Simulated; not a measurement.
Isolated molecules relaxed with PBE0-D4/def2-TZVP; ΔE leaves out vibrations. CCSD(T)/CBS adds triple-zeta CCSD(T) − MP2 to the extrapolated MP2 energy (def2 sets, frozen cores). Each species was taken in one conformer, which may not be the lowest.

`[SiH3][AlH][CH2]CCl` + `[SiH3]S` → `[SiH3][AlH][S][SiH3]` + `CCCl`  (ligand exchange at the Al–C bond)

| species | HF/def2-QZVPP energy (Eh) |
| --- | --- |
| `[SiH3][AlH][CH2]CCl` | -1070.82131 |
| `[SiH3]S` | -688.85910 |
| `[SiH3][AlH][S][SiH3]` | -1221.52461 |
| `CCCl` | -538.20999 |

Q: Work out ΔE.

A: ΔE = (-1221.52461) + (-538.20999) − (-1070.82131) − (-688.85910) = -0.05419 Eh = -34.0 kcal/mol. CCSD(T)/CBS gives -33.8 kcal/mol.

Largest T1 diagnostic among the species: 0.013.

From PBE to PBE0 (25 % exact exchange), in def2-TZVPP and without D4, ΔE moves by −1.1 kcal/mol. The D4 term adds −1.2 kcal/mol with B3LYP and −0.6 kcal/mol with PBE0; it sums over pairs of atoms, weighted by their polarisabilities, and B3LYP, whose exchange is more repulsive, gets the larger term.

B3LYP here is the variant with VWN-RPA as its local correlation; programs differ in this.

Wall-clock times of runs on species here (6 to 13 atoms): PBE0-D4/def2-TZVPP single point (4 runs), 2 to 4.9 s each; PBE0-D4/def2-TZVP vibrational analysis (3 runs), 28 s to 2.1 min each. They ran on 2 to 4 threads of Arm Neoverse V1 or Arm Neoverse V2 (where recorded). Some hosts were shared, so the times are rough. The program was a development build.
